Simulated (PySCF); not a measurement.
## Po (polonium, neutral) across methods

[Xe] 4f14 5d10 6s1 6p5, high-spin 3P determinant (an excited configuration). Calculation: PySCF 2.14, in aug-cc-pVTZ-PP with one added diffuse shell each of d, f type with ECP60MDF (6s5p5d3f, 67 functions); a scalar-relativistic core potential.

```tsv
method	E (hartree)	mean ε 6s α (eV)	mean ε 6p α (eV)	mean ε 6p β (eV)	Σ⟨r²⟩ (bohr²)	⟨S²⟩
B97-3	-237.4102	-20.493	-7.931	-6.272	71.34	2.011
r2SCAN	-237.4802	-19.259	-7.230	-5.719	71.11	2.017
PBE	-237.3955	-18.364	-6.783	-5.652	71.37	2.006
BHandHLYP	-237.2588	-22.231	-8.896	-6.950	71.73	2.014
PBE0	-237.3731	-20.424	-7.963	-6.361	71.28	2.010
wB97M-V	-237.3108	-23.056	-10.027	-8.228	71.57	2.009
UHF	-236.28801	-25.854	-10.916	-7.386	73.19	2.049
LDA	-237.0656	-18.594	-6.883	-5.845	71.20	2.004
```

**Question.** Estimate the same row for PW91.

**Answer.** E (hartree) = -237.4857; mean ε 6s α (eV) = -18.419; mean ε 6p α (eV) = -6.826; mean ε 6p β (eV) = -5.709; Σ⟨r²⟩ (bohr²) = 71.35; ⟨S²⟩ = 2.006.

Energies and moments cover only the electrons outside the core potential. Spin-orbit coupling, absent here, splits the open shell strongly.
